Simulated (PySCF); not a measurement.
In2(mu-Cl)2(Me)4 (C₄H₁₂Cl₂In₂), SMILES [CH3][In]([Cl])[CH3].[CH3][In]([CH3])[Cl] (of the two monomers; the molecule is their bridged dimer), neutral, multiplicity 1.

Coordinates come from a PBE0-D3(BJ)/def2-SVP optimisation. The isomer is the one that the SMILES or the coordinates give; other isomers of the formula were not compared. The def2 effective core potentials stand for the cores of In; spin–orbit coupling is left out.

Level of theory: PBE0-D3(BJ)/def2-SVP (PySCF 2.14.0).

Frequencies are harmonic and unscaled.

A small imaginary wavenumber (i) marks a very flat motion, where grid noise or a shallow saddle decides the sign.

Computed normal modes with their intensities:
```json
[
 {"mode": "1", "ν (cm⁻¹)": "5i", "IR (km/mol)": "0.0", "moving atoms (share of kinetic energy)": "H 100 %"},
 {"mode": "2", "ν (cm⁻¹)": "14", "IR (km/mol)": "0.0", "moving atoms (share of kinetic energy)": "H 99 %"},
 {"mode": "3", "ν (cm⁻¹)": "22", "IR (km/mol)": "1.0", "moving atoms (share of kinetic energy)": "C 44 %, Cl 30 %, H 22 %"},
 {"mode": "4", "ν (cm⁻¹)": "33", "IR (km/mol)": "0.0", "moving atoms (share of kinetic energy)": "H 100 %"},
 {"mode": "5", "ν (cm⁻¹)": "62", "IR (km/mol)": "0.0", "moving atoms (share of kinetic energy)": "H 63 %, C 35 %"},
 {"mode": "6", "ν (cm⁻¹)": "74", "IR (km/mol)": "0.0", "moving atoms (share of kinetic energy)": "H 46 %, C 43 %"},
 {"mode": "7", "ν (cm⁻¹)": "81", "IR (km/mol)": "0.1", "moving atoms (share of kinetic energy)": "In 41 %, C 28 %, H 22 %, Cl 9 %"},
 {"mode": "8", "ν (cm⁻¹)": "89", "IR (km/mol)": "0.0", "moving atoms (share of kinetic energy)": "C 52 %, In 26 %, H 22 %"},
 {"mode": "9", "ν (cm⁻¹)": "98", "IR (km/mol)": "0.4", "moving atoms (share of kinetic energy)": "Cl 49 %, C 35 %, H 16 %"},
 {"mode": "10", "ν (cm⁻¹)": "106", "IR (km/mol)": "0.0", "moving atoms (share of kinetic energy)": "C 42 %, In 32 %, H 25 %"},
 {"mode": "11", "ν (cm⁻¹)": "110", "IR (km/mol)": "15.4", "moving atoms (share of kinetic energy)": "C 55 %, H 28 %, In 14 %"},
 {"mode": "12", "ν (cm⁻¹)": "118", "IR (km/mol)": "1.8", "moving atoms (share of kinetic energy)": "C 52 %, H 28 %, In 11 %, Cl 9 %"},
 {"mode": "13", "ν (cm⁻¹)": "125", "IR (km/mol)": "8.2", "moving atoms (share of kinetic energy)": "Cl 37 %, C 25 %, In 23 %, H 14 %"},
 {"mode": "14", "ν (cm⁻¹)": "130", "IR (km/mol)": "3.0", "moving atoms (share of kinetic energy)": "C 37 %, In 26 %, H 22 %, Cl 14 %"},
 {"mode": "15", "ν (cm⁻¹)": "196", "IR (km/mol)": "0.0", "moving atoms (share of kinetic energy)": "Cl 83 %, In 8 %"},
 {"mode": "16", "ν (cm⁻¹)": "234", "IR (km/mol)": "116.6", "moving atoms (share of kinetic energy)": "Cl 79 %, In 19 %"},
 {"mode": "17", "ν (cm⁻¹)": "239", "IR (km/mol)": "42.3", "moving atoms (share of kinetic energy)": "Cl 76 %, In 24 %"},
 {"mode": "18", "ν (cm⁻¹)": "250", "IR (km/mol)": "1.4", "moving atoms (share of kinetic energy)": "Cl 84 %, In 15 %"},
 {"mode": "19", "ν (cm⁻¹)": "489", "IR (km/mol)": "18.2", "moving atoms (share of kinetic energy)": "C 79 %, H 19 %"},
 {"mode": "20", "ν (cm⁻¹)": "491", "IR (km/mol)": "0.4", "moving atoms (share of kinetic energy)": "C 79 %, H 19 %"},
 {"mode": "21", "ν (cm⁻¹)": "544", "IR (km/mol)": "2.3", "moving atoms (share of kinetic energy)": "C 63 %, In 19 %, H 18 %"},
 {"mode": "22", "ν (cm⁻¹)": "546", "IR (km/mol)": "53.7", "moving atoms (share of kinetic energy)": "C 63 %, In 19 %, H 18 %"},
 {"mode": "23", "ν (cm⁻¹)": "694", "IR (km/mol)": "0.0", "moving atoms (share of kinetic energy)": "H 86 %, C 14 %"},
 {"mode": "24", "ν (cm⁻¹)": "695", "IR (km/mol)": "0.0", "moving atoms (share of kinetic energy)": "H 86 %, C 14 %"},
 {"mode": "25", "ν (cm⁻¹)": "699", "IR (km/mol)": "3.1", "moving atoms (share of kinetic energy)": "H 85 %, C 14 %"},
 {"mode": "26", "ν (cm⁻¹)": "706", "IR (km/mol)": "17.4", "moving atoms (share of kinetic energy)": "H 85 %, C 15 %"},
 {"mode": "27", "ν (cm⁻¹)": "736", "IR (km/mol)": "0.1", "moving atoms (share of kinetic energy)": "H 82 %, C 17 %"},
 {"mode": "28", "ν (cm⁻¹)": "747", "IR (km/mol)": "197.0", "moving atoms (share of kinetic energy)": "H 82 %, C 17 %"},
 {"mode": "29", "ν (cm⁻¹)": "749", "IR (km/mol)": "111.9", "moving atoms (share of kinetic energy)": "H 81 %, C 17 %"},
 {"mode": "30", "ν (cm⁻¹)": "756", "IR (km/mol)": "3.2", "moving atoms (share of kinetic energy)": "H 82 %, C 17 %"},
 {"mode": "31", "ν (cm⁻¹)": "1184", "IR (km/mol)": "0.1", "moving atoms (share of kinetic energy)": "H 81 %, C 19 %"},
 {"mode": "32", "ν (cm⁻¹)": "1187", "IR (km/mol)": "3.4", "moving atoms (share of kinetic energy)": "H 82 %, C 18 %"},
 {"mode": "33", "ν (cm⁻¹)": "1188", "IR (km/mol)": "1.8", "moving atoms (share of kinetic energy)": "H 82 %, C 18 %"},
 {"mode": "34", "ν (cm⁻¹)": "1190", "IR (km/mol)": "0.8", "moving atoms (share of kinetic energy)": "H 83 %, C 17 %"},
 {"mode": "35", "ν (cm⁻¹)": "1424", "IR (km/mol)": "0.1", "moving atoms (share of kinetic energy)": "H 95 %"},
 {"mode": "36", "ν (cm⁻¹)": "1425", "IR (km/mol)": "0.9", "moving atoms (share of kinetic energy)": "H 95 %"},
 {"mode": "37", "ν (cm⁻¹)": "1426", "IR (km/mol)": "1.6", "moving atoms (share of kinetic energy)": "H 95 %"},
 {"mode": "38", "ν (cm⁻¹)": "1426", "IR (km/mol)": "2.9", "moving atoms (share of kinetic energy)": "H 95 %"},
 {"mode": "39", "ν (cm⁻¹)": "1429", "IR (km/mol)": "1.5", "moving atoms (share of kinetic energy)": "H 95 %"},
 {"mode": "40", "ν (cm⁻¹)": "1431", "IR (km/mol)": "5.9", "moving atoms (share of kinetic energy)": "H 95 %"},
 {"mode": "41", "ν (cm⁻¹)": "1432", "IR (km/mol)": "0.5", "moving atoms (share of kinetic energy)": "H 95 %"},
 {"mode": "42", "ν (cm⁻¹)": "1437", "IR (km/mol)": "0.4", "moving atoms (share of kinetic energy)": "H 95 %"},
 {"mode": "43", "ν (cm⁻¹)": "3071", "IR (km/mol)": "11.9", "moving atoms (share of kinetic energy)": "H 98 %"},
 {"mode": "44", "ν (cm⁻¹)": "3071", "IR (km/mol)": "5.3", "moving atoms (share of kinetic energy)": "H 98 %"},
 {"mode": "45", "ν (cm⁻¹)": "3072", "IR (km/mol)": "2.2", "moving atoms (share of kinetic energy)": "H 98 %"},
 {"mode": "46", "ν (cm⁻¹)": "3072", "IR (km/mol)": "2.3", "moving atoms (share of kinetic energy)": "H 98 %"},
 {"mode": "47", "ν (cm⁻¹)": "3190", "IR (km/mol)": "0.9", "moving atoms (share of kinetic energy)": "H 90 %, C 10 %"},
 {"mode": "48", "ν (cm⁻¹)": "3190", "IR (km/mol)": "3.5", "moving atoms (share of kinetic energy)": "H 90 %, C 10 %"},
 {"mode": "49", "ν (cm⁻¹)": "3191", "IR (km/mol)": "2.2", "moving atoms (share of kinetic energy)": "H 90 %, C 10 %"},
 {"mode": "50", "ν (cm⁻¹)": "3192", "IR (km/mol)": "2.1", "moving atoms (share of kinetic energy)": "H 90 %, C 10 %"},
 {"mode": "51", "ν (cm⁻¹)": "3194", "IR (km/mol)": "3.4", "moving atoms (share of kinetic energy)": "H 90 %, C 10 %"},
 {"mode": "52", "ν (cm⁻¹)": "3195", "IR (km/mol)": "0.1", "moving atoms (share of kinetic energy)": "H 90 %, C 10 %"},
 {"mode": "53", "ν (cm⁻¹)": "3196", "IR (km/mol)": "1.1", "moving atoms (share of kinetic energy)": "H 90 %, C 10 %"},
 {"mode": "54", "ν (cm⁻¹)": "3197", "IR (km/mol)": "1.3", "moving atoms (share of kinetic energy)": "H 90 %, C 10 %"}
]
```
